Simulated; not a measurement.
**Reading a saddle point**

A first-order saddle point of CH5AlCl2O, singlet, PBE0-D4/def2-TZVP, with one imaginary mode of 1228i cm⁻¹:

```csv
atom,x (Å),y (Å),z (Å)
Al1,0.1286,1.1496,0.8483
O2,0.4662,-0.4245,0.0384
C3,-0.3712,-1.3399,-0.6520
Cl4,-1.7504,1.9289,0.3542
Cl5,0.8794,1.4066,2.7753
H6,1.0871,0.5119,-0.5094
H7,1.3154,1.5242,-0.3842
H8,-1.0830,-0.8173,-1.2957
H9,0.2505,-2.0047,-1.2526
H10,-0.9226,-1.9348,0.0774
```

Program: an electronic-structure code. Basis: def2-TZVPP and def2-QZVPP. Cores are frozen in the correlated methods. Extrapolation: Hartree–Fock as exp(−7.88 √X), correlation as X^−2.97.

Q: Which contacts change along the imaginary mode, and what lies on either side? (Judge from chemistry; the calculation decides.)

A: By the calculation: The step is CH₃AlCl₂O ([CH3][O][Al]([Cl])[Cl]) + H₂ → AlHCl₂ ([Cl][AlH][Cl]) + CH₄O ([CH3][OH]) (still joined by a long Al–O bond), with the molecules in contact on both sides. Shortening one way: Al1–H7, O2–H6; lengthening the same way: Al1–O2, H6–H7.
| pair | one side (Å) | saddle (Å) | other side (Å) |
| --- | --- | --- | --- |
| Al1–H7 | 2.33 | 1.75 | 1.57 |
| O2–H6 | 2.66 | 1.25 | 0.96 |
| Al1–O2 | 1.67 | 1.80 | 1.94 |
| H6–H7 | 0.75 | 1.05 | 2.80 |

Q: Which side is lower, and how far does the saddle lie above each? (Judge from chemistry; the value comes from the calculation.)

A: By the calculation: The side with Al1–H7, O2–H6 short is lower by 0.042 eV; the saddle lies 1.014 eV above it and 0.973 eV above the other (CCSD(T) at an estimated basis limit (MP2 extrapolated from triple and quadruple zeta, plus CCSD(T) − MP2 in triple zeta); electronic energies).

No T1 diagnostic of these runs exceeds 0.011.

Labels in which every atom is bracketed show which atoms are joined, not bond orders.

For scale, one of the runs: CCSD(T)/def2-TZVPP, 258 basis functions, launched by `dft run in.yaml --threads 8 --pin off --events-out ev --progress --plain --max-ram 19148MiB`. The run took 76 s on 8 CPU threads of an AMD EPYC 7R43 (shared host), with 5.6 GiB of host memory at its peak.
